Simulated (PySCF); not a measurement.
C₆H₁₃, charge +1, singlet, at a GFN2-xTB geometry (a state made from the parent by changing its charge). Base run: PySCF with B3LYP/6-31G.

Input for PySCF:
```python
from pyscf import gto, scf, dft

mol = gto.Mole()
mol.atom = '''
    C     2.295430   -0.421886    0.880919
    C     1.546876   -0.126130   -0.307409
    C     0.441087    0.756802   -0.378294
    C    -0.901946   -0.144096   -0.448338
    C    -2.035779    0.789880   -0.828142
    C    -1.144128   -0.808565    0.891168
    H     1.899504    0.041530    1.781743
    H     2.450162   -1.498402    1.008494
    H     3.321290   -0.057493    0.717056
    H     1.815897   -0.670914   -1.208841
    H     0.342936    1.419340    0.479996
    H     0.415968    1.302532   -1.322352
    H    -0.760644   -0.893413   -1.229772
    H    -2.955800    0.209293   -0.875091
    H    -2.170598    1.574224   -0.088009
    H    -1.882519    1.245159   -1.802596
    H    -1.219364   -0.075096    1.690328
    H    -2.092669   -1.340838    0.847397
    H    -0.373399   -1.531944    1.142214
'''
mol.basis = '6-31g'
mol.charge = 1
mol.spin = 0
mol.verbose = 4
mol.build()

mf = dft.RKS(mol)
mf.xc = 'b3lyp'
mf.kernel()
```

The base run was repeated with changes; each row names its change, and settings that it needs were set with it.

| change | ΔE vs base (mEh) | fitting functions |
|---|---|---|
| base | 0.000 | - |
| exchange = seminumerical (SGX) (with mf = sgx.sgx_fit(mf, auxbasis='def2-universal-jfit'); with mf.with_df.dfj = True) | -0.188 | 437 |
| auxbasis = even-tempered beta=2.0 | -10.730 | 541 |
| auxbasis = autoaux | … | … |
| auxbasis = def2-universal-jkfit | … | … |
| auxbasis = def2-tzvp-ri | … | … |
| auxbasis = def2-svp-ri | -7.352 | 470 |
| only_dfj = on; auxbasis = def2-universal-jfit | -0.185 | 437 |
| auxbasis = cc-pvqz-jkfit | -0.033 | 1299 |
| auxbasis = even-tempered beta=3.0 | -15.411 | 365 |

Task: Fill in the missing entries.

Result: 
- auxbasis = autoaux, ΔE vs base (mEh): -10.431
- auxbasis = autoaux, fitting functions: 603
- auxbasis = def2-universal-jkfit, ΔE vs base (mEh): -0.095
- auxbasis = def2-universal-jkfit, fitting functions: 684
- auxbasis = def2-tzvp-ri, ΔE vs base (mEh): -0.254
- auxbasis = def2-tzvp-ri, fitting functions: 651

A fitting set is made for a task (jfit for Coulomb, jkfit for Coulomb and exchange, ri for correlation) and for a family of orbital bases.
